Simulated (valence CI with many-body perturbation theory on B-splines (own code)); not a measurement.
## From CI to CI+MBPT in Lr79+

Computed by relativistic CI+MBPT: six valence electrons over a frozen Dirac-Fock core [Ar], radial functions for each j: 7 s, 7 p, 8 d, 6 f, 4 g, 1 h, with the one-electron correlation potential Σ1, the two-electron term Σ2, the three-electron term Σ3, Breit, model QED; selected CI, second order for the rest, scaled by the run's own slope (own B-spline code, finite nucleus).

No measured spectrum was set against this ion. As an estimate, large intervals hold to a few tenths of a per cent, small ones and those within an open d or f shell to about a per cent. Among the levels kept, up to 400 cm⁻¹ of a level comes from second order outside the variational space, and about a tenth of that is noise between levels of different J, which matters for small intervals. Only levels of the ground parity were solved; by the run's estimate the other parity begins above the list, which can be wrong where configurations are misplaced.

Each rung adds one term. CI alone is the Dirac-Coulomb CI over the frozen core; QED comes last and gives the full result, which names the levels. Energies are above (3d3/2^4 3d5/2^2) J=4 on the same rung, in eV.

Levels are named by their leading jj configuration (3d3/2^4 stands for four electrons in 3d with j = 3/2), which in mixed levels can hold well under half, so a name can repeat and another be missing. Letters in brackets count levels of one name in rising energy.

| Level | CI alone | Σ1 | Σ2 | Σ3 | Breit | QED | Full |
| --- | --- | --- | --- | --- | --- | --- | --- |
| (3d3/2^4 3d5/2^2) J=2 | 12.13 | +0.004 | -0.488 | -0.081 | +2.300 | -0.001 | 13.86 |
| (3d3/2^4 3d5/2^2) J=0 | 42.60 | +0.014 | -0.962 | -0.125 | +5.139 | +0.001 | 46.66 |
| (3d3/2^3 3d5/2^3) J=4 [a] | 326.68 | +0.771 | +1.362 | +0.127 | -5.791 | +0.765 | 323.91 |
| (3d3/2^3 3d5/2^3) J=3 [a] | 326.08 | +0.772 | +1.222 | +0.148 | -4.162 | +0.765 | 324.83 |
| (3d3/2^3 3d5/2^3) J=6 | 341.41 | +0.774 | +1.538 | -0.111 | -11.717 | +0.764 | 332.65 |
| (3d3/2^3 3d5/2^3) J=1 [a] | 333.12 | +0.774 | +0.920 | +0.101 | -2.312 | +0.763 | 333.36 |
| (3d3/2^3 3d5/2^3) J=5 | 340.34 | +0.773 | +1.316 | +0.049 | -9.082 | +0.764 | 334.16 |
| (3d3/2^3 3d5/2^3) J=2 [a] | 350.31 | +0.776 | +0.646 | -0.067 | -4.628 | +0.765 | 347.80 |
| (3d3/2^3 3d5/2^3) J=3 [b] | 353.35 | +0.777 | +0.718 | +0.121 | -6.063 | +0.764 | 349.66 |
| (3d3/2^3 3d5/2^3) J=0 | 364.98 | +0.778 | +0.222 | +0.338 | -4.647 | +0.761 | 362.44 |
| (3d3/2^3 3d5/2^3) J=4 [b] | 375.92 | +0.783 | +0.555 | -0.042 | -6.304 | +0.766 | 371.68 |
| (3d3/2^3 3d5/2^3) J=3 [c] | 377.25 | +0.782 | +0.346 | +0.072 | -4.255 | +0.762 | 374.96 |
| (3d3/2^3 3d5/2^3) J=1 [b] | 375.11 | +0.783 | +0.215 | +0.167 | -1.529 | +0.763 | 375.51 |
| (3d3/2^3 3d5/2^3) J=2 [b] | 378.06 | +0.786 | +0.234 | +0.136 | -3.787 | +0.768 | 376.19 |

The middle columns are the shifts that each term adds.

Q: How does the ionisation energy move along the ladder, and which term matters most?

A: CI alone 10715, + Σ1 10717, + Σ2 10731, + Σ3 10731, + Breit 10724, + QED 10724 eV. The largest step is Σ2, 14 eV. NIST lists 10720 ± 140 eV (theoretical).

Timing: the run behind this took 3.9 min on one thread of Intel Xeon at 2.3 GHz. The host was shared, so the time is rough.
